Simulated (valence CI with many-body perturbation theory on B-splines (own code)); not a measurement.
# Which ion has this spectrum?

A relativistic CI+MBPT calculation for an atom or ion with 21 electrons gives these levels (eV):

| J | Parity | E | g |
| --- | --- | --- | --- |
| 3/2 | even | 0.00 | 0.75 |
| 5/2 | even | 334.07 | 1.05 |
| 3/2 | even | 343.10 | 1.13 |
| 9/2 | even | 345.85 | 1.00 |
| 7/2 | even | 348.51 | 1.01 |
| 1/2 | even | 351.19 | 1.74 |
| 5/2 | even | 390.22 | 1.17 |
| 7/2 | even | 680.10 | 1.13 |
| 9/2 | even | 686.68 | 1.11 |
| 3/2 | even | 696.87 | 1.07 |
| 11/2 | even | 699.06 | 1.07 |
| 1/2 | even | 701.15 | 1.55 |
| 5/2 | even | 701.53 | 1.32 |
| 7/2 | even | 714.89 | 1.06 |

The energies are calculated, and their last digits are not significant.

Task: Which is it?
A. Md80+
B. Lr82+
C. Fm79+
D. No81+

Result: B. Lr82+, ground level (3d3/2^3) J=3/2.

The run behind this took 13 s of wall time on one thread of Intel Xeon at 2.3 GHz. The host was shared with other jobs.
